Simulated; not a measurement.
Values are calculated unless marked as measured or tabulated.
K, 19 electrons, occupied as [Ar] 4s1 (the NIST ground configuration). Level of theory: non-relativistic Kohn-Sham, TPSS, spin-polarised, spherical densities, point nucleus; open shells are filled with parallel spins first; meta-GGA in the generalised Kohn-Sham scheme (a radial shooting solver on a logarithmic mesh with Libxc functionals).

Unscreened Slater integrals over Kohn-Sham orbitals (eV). They are taken over the spin-up orbitals.

\begin{tabular}{lr}
integral & value \\ \hline
F0(4s,4s) & 4.8723 \\
F0(4s,3p) & 6.2819 \\
G1(4s,3p) & 0.29877 \\
F0(4s,3s) & 6.3225 \\
G0(4s,3s) & 0.18665 \\
F0(4s,2p) & 6.5830 \\
G1(4s,2p) & 0.082910 \\
F0(3p,3p) & 17.203 \\
F2(3p,3p) & 8.5889 \\
F0(3p,3s) & 18.148 \\
G1(3p,3s) & 12.002 \\
F0(3p,2p) & 23.577 \\
F2(3p,2p) & 4.1087 \\
G0(3p,2p) & 1.5998 \\
G2(3p,2p) & 1.6254 \\
F0(3s,3s) & 19.252 \\
F0(3s,2p) & 25.662 \\
G1(3s,2p) & 1.9239 \\
F0(2p,2p) & 70.932 \\
F2(2p,2p) & 33.112 \\
\end{tabular}

The run behind this took 0.28 s on one thread of Arm Neoverse N1. The host was shared with other jobs.
